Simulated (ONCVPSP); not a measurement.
# Building the ONCV potential for Pt (Z = 78) (PBE, fully relativistic).

```
Element                 : Pt (Z = 78)
Generator               : ONCVPSP 4.0.1
Type                    : optimised norm-conserving Vanderbilt (ONCV)
Functional              : PBE
Relativity              : fully relativistic
Frozen core             : [Kr] 4d10 4f14
Valence charge          : 18
Reference configuration : 5s2 5p6 5d9 6s0.5 6p0.5
Partial waves           : 5s+6s: rc 1.25 bohr, ncon 3, nbas 6, qcut 7.9 1/bohr, 2 projectors; 5p+6p: rc 1.60 bohr, ncon 4, nbas 6, qcut 7 1/bohr, 2 projectors; 5d: rc 2.35 bohr, ncon 3, nbas 8, qcut 5.9 1/bohr, 3 projectors, debl 1.6 Ha; f scattering state at 0.22 Ha: rc 2.10 bohr, ncon 3, nbas 7, qcut 5.7 1/bohr, 1 projector
Local potential         : polynomial inside 0.85 bohr (lpopt 5, dvloc0 0 Ha)
Core correction         : Teter function, fcfact 2.25, rcfact 1.75
```

Open shells are filled in proportion to 2j + 1.

(1) Does this generation succeed?

## Answers

(1) No. ONCVPSP 4.0.1 stopped with "test_data: must have ncon+3 <= nbas <= ncon+5, l= 1": the input breaks a rule of the program on the basis size: nbas must lie between ncon + 3 and ncon + 5.

Cost: the ONCVPSP run behind this lasted 0.01 s of wall time on one thread (processor not recorded).
